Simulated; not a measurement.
Reactions of `[NH2][In]([OH])[BH]S`.

Calculated with an electronic-structure code (gas phase, PBE0-D4/def2-TZVP geometries, no zero-point term in ΔE). CCSD(T)/CBS is the MP2 limit (def2-TZVPP, def2-QZVPP) plus CCSD(T) − MP2 in def2-TZVPP, frozen cores. This one scheme is used for every species. Functionals use def2-TZVPP. Open shells (•) are unrestricted, without spin–orbit coupling. def2 core potentials past Kr. For Br, In outer-core shells are correlated without core-valence functions, which leaves a few kJ/mol of doubt a bond. Scalar relativity is left out up to krypton. One conformer a species, not always the lowest.

```tsv
reaction	CCSD(T)/CBS(def2) (kJ/mol)
`[NH2][In]([OH])[BH]S` + PH₃ → `PBS` + `[NH2][InH][OH]`	-14
`[NH2][In]([OH])[BH]S` + CH₃OH → `COBS` + `[NH2][InH][OH]`	-119
`[NH2][In]([OH])[BH]S` → `[BH]S`• + `[NH2][In][OH]`•	304
`[NH2][In]([OH])[BH]S` + `O[SiH2]F` → `F[SiH2]OBS` + `[NH2][InH][OH]`	?
`[NH2][In]([OH])[BH]S` + HCl → `SBCl` + `[NH2][InH][OH]`	?
`[NH2][In]([OH])[BH]S` + H₂S → `[NH2][In]([OH])[SH]` + `BS`	?
`[NH2][In]([OH])[BH]S` + NH₃ → `[NH2][In]([NH2])[OH]` + `BS`	4
`[NH2][In]([OH])[BH]S` + `O=C(O)O[SiH3]` → `[SiH3]OBS` + `[NH2][In]([OH])[C](=O)O`	-98
`[NH2][In]([OH])[BH]S` + `FC[SiH2]Br` → `FC[SiH2]BS` + `[NH2][In]([OH])[Br]`	-20
`[NH2][In]([OH])[BH]S` + `CNC` → `C[N](C)[In]([NH2])[OH]` + `BS`	5
```

(1) Fill in the missing values. (Estimate.)

Largest T1 diagnostic: 0.021, for `[NH2][In][OH]`•.

Results:

(1) The calculation gave: `[NH2][In]([OH])[BH]S` + `O[SiH2]F` → `F[SiH2]OBS` + `[NH2][InH][OH]`: -107.4 kJ/mol; `[NH2][In]([OH])[BH]S` + HCl → `SBCl` + `[NH2][InH][OH]`: -75.2 kJ/mol; `[NH2][In]([OH])[BH]S` + H₂S → `[NH2][In]([OH])[SH]` + `BS`: -81.3 kJ/mol.

Wall times of runs on species here (2 to 15 atoms): PBE0-D4/def2-TZVPP single point (25 runs), 0.2 to 11 s each on 2 to 4 threads, plus one NVIDIA H100 GPU for one of the runs; PBE0-D4/def2-TZVP vibrational analysis (23 runs), 1.5 s to 7.2 min each on 2 to 4 threads, plus one NVIDIA H100 GPU for 3 of the runs. They ran on various AMD EPYC, Arm Neoverse and Intel Xeon processors (where recorded). Some hosts and some GPUs were shared, so the times are rough. The program was a development build.
